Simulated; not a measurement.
Two structures of CH7BFN, singlet, reached by relaxing down either side of one saddle point (PBE0-D4/def2-TZVP). Energies are electronic, without zero-point energy. Basis: def2-TZVPP and def2-QZVPP; cores frozen in the correlated methods. Extrapolation: Hartree–Fock as exp(−7.88 √X), correlation as X^−2.97. First:

```csv
atom,x (Å),y (Å),z (Å)
B1,-0.4884,-0.1731,-1.2554
F2,-0.8395,-1.5033,-1.0037
H3,0.6044,-0.0405,-1.7779
H4,-1.3778,0.4813,-1.7701
H5,-1.2101,0.4005,0.7135
N6,-0.3132,0.4817,0.2412
C7,0.7413,-0.1541,1.0456
H8,-0.1293,1.4738,0.1251
H9,0.5231,-1.2181,1.1081
H10,1.6898,-0.0248,0.5269
H11,0.7996,0.2764,2.0465
```

Second:

```xyz
11
angstrom
B 0.0492 0.1919 -1.4593
F -2.2207 -1.0361 0.6124
H 0.7167 -0.7396 -1.7999
H -0.6176 0.8261 -2.2210
H -1.5201 -0.5554 0.2193
N 0.0189 0.5337 -0.1076
C 0.8477 -0.0318 0.9441
H -0.4752 1.3696 0.1721
H 1.3333 -0.9297 0.5641
H 1.6193 0.6749 1.2597
H 0.2485 -0.3038 1.8161
```

(1) Which bonds change from the first to the second?

(2) Give the saddle point's structure and its height above each. (To be estimated.)

No T1 diagnostic of these runs exceeds 0.012.

Answers

(1) CH₅N ([CH3][NH2]) + BH₂F ([BH2][F]) → CH₆BN ([BH2][NH][CH3]) + HF; bonds formed: F2–H5; dative contacts that become bonds: B1–N6; bonds broken: B1–F2, H5–N6.

(2) Computed: 151.7 kJ/mol above the first and 74.3 kJ/mol above the second (CCSD(T) at an estimated basis limit (MP2 extrapolated from triple and quadruple zeta, plus CCSD(T) − MP2 in triple zeta)).
```
11
angstrom
B -0.3340 -0.0332 -1.2288
F -1.7709 -1.0026 -0.6238
H 0.4256 -0.8853 -1.5786
H -0.8436 0.7129 -2.0083
H -1.3059 -0.4011 0.1371
N -0.2007 0.4508 0.1820
C 0.9059 0.0280 1.0300
H -0.4601 1.4148 0.3361
H 1.0787 -1.0379 0.8817
H 1.8317 0.5579 0.7889
H 0.6732 0.1956 2.0836
```

The step is the kind of exchange with an N–H group that builds nitride films in atomic layer and chemical vapour deposition.

Labels in which every atom is bracketed show which atoms are joined, not bond orders.

For scale, one of the runs: CCSD(T)/def2-TZVPP, 222 basis functions, launched by `dft run in.yaml --threads 4 --pin off --events-out ev --progress --plain --max-ram 9574MiB`. The run took 69 s on 4 CPU threads of an Arm Neoverse V1 (shared host), with 3.7 GiB of host memory at its peak.
